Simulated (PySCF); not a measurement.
# Telling isomers of C$_{3}$H$_{9}$NO$_{4}$Si apart by NMR

- NMR shieldings at PBE0/pcSseg-1/GIAO
- geometry: GFN2-xTB
- run in PySCF 2.14
- single conformer, averaged over atoms made equivalent by symmetry, fast rotation or ring inversion, relativity neglected, no solvent model

Chemical shifts δ = σref − σ; ¹H (31.72 ppm), ¹³C (186.93 ppm) against TMS, all at this level. Where no couplings were computed, multiplicities follow the n + 1 count of equivalent neighbours, and m marks all less simple cases (inequivalent or close neighbours, rings, F or P nearby). Shifts are as computed. Against solution values, carbons near 30 ppm lie about +3 ppm off and those near 130 ppm about +5 ppm (rms about the fit 2.1 ppm; single classes can miss by 10 ppm). Of 1328 compounds with measured shifts, 309 miss one by over three times the rms of a fit or turn the order of signals round; such compounds aren't used in these exercises. Signals without a measured value on file couldn't be tested in this way; 1H shifts scatter by 0.2 ppm about their fit, and single ones miss by 0.5 ppm. OH and NH positions are gas-phase values without hydrogen bonding to other molecules.

(1) Tabulate the signals of `CN(C)[Si](O)(O)OC=O`, `CO[Si@](N)(O)OC(C)=O` and their relative energies.

(2) What is the quickest way to tell CN(C)[Si](O)(O)OC=O from CO[Si@](N)(O)OC(C)=O?

Results:

(1) 
```tsv
SMILES	carbon types	δC	δH	E rel. (kcal/mol)
CN(C)[Si](O)(O)OC=O	1×CH 2×CH3	165.9, 38.9	8.08 (s, 1H), 2.96 (br s, 2H), 2.66 (s, 6H)	8.3
CO[Si@](N)(O)OC(C)=O	1×C 2×CH3	179.5, 52.4, 24.1	3.94 (s, 3H), 3.08 (br s, 1H), 2.10 (s, 3H), 0.69 (br s, 2H)	0.0
```

Energies are electronic energies at PBE0/pcSseg-1 on these geometries, without zero-point or thermal terms, each for the one conformer computed, which needn't be the lowest.

(2) Count the carbon signals: 2 against 3. The first has a carbonyl carbon (CH) at 165.9 ppm, the second a carbonyl carbon (C) at 179.5 ppm. In the proton spectra the most deshielded non-exchanging signals are 8.08 (s, 1H) and 3.94 (s, 3H).

Timing: of two timed runs behind this (PBE0/pcSseg-1 NMR shielding; inputs of 18 atoms), the shorter needed 65 s of wall time and the longer 69 s, on one thread of Arm Neoverse N1. The hosts were shared, so the times are rough.
